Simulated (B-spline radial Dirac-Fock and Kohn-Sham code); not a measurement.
Pa: photoemission with 1710 eV photons

System: the Pa atom, [Rn] 5f2 6d1 7s2.

Model: Dirac-Hartree-Slater photoionisation with all multipoles and Dirac-Fock thresholds. Program: a radial B-spline solver. The asymmetry parameter β is from the dipole term alone. Kinetic energies are from the vacuum level. Open shells are spread statistically over j, without multiplet splitting.

```csv
subshell,electrons,binding (eV),kinetic (eV),σ (kb),β
N1 (4s),2,1396.7,313.3,23.7,1.55
N2 (4p1/2),2,1234.1,475.9,22.8,0.87
N3 (4p3/2),4,1017.0,693.0,90.0,1.03
N4 (4d3/2),4,756.6,953.4,127,0.84
N5 (4d5/2),6,716.5,993.5,189,1.08
N6 (4f5/2),6,372.5,1337.5,184,0.99
N7 (4f7/2),8,362.6,1347.4,?,?
O1 (5s),2,317.6,1392.4,8.11,1.69
O2 (5p1/2),2,253.0,1457.0,7.78,1.48
O3 (5p3/2),4,203.1,1506.9,23.5,1.40
O4 (5d3/2),4,105.5,1604.5,24.5,1.17
O5 (5d5/2),6,98.05,1612.0,35.4,1.33
O6 (5f5/2),0.86,5.17,1704.8,1.92,1.10
O7 (5f7/2),1.14,4.57,1705.4,2.38,1.10
P1 (6s),2,53.04,1657.0,1.76,1.71
P2 (6p1/2),2,32.54,1677.5,1.46,1.55
P3 (6p3/2),4,24.11,1685.9,3.91,1.45
P4 (6d3/2),0.4,4.64,1705.4,0.182,1.21
P5 (6d5/2),0.6,4.39,1705.6,0.239,1.36
Q1 (7s),2,5.15,1704.9,0.186,1.72
```

**Question.** What are σ and β for N7 (4f7/2)?

**Answer.** σ = 233 kb, the largest of all subshells and 24 % of the total, and β = 1.00.

Run: 7.1 s of CPU time on 1 thread of Neoverse-V1 (shared host), peak memory 0.49 GiB.

Values without a named source are computed, but for edge energies of neutral atoms, which are taken from tables.
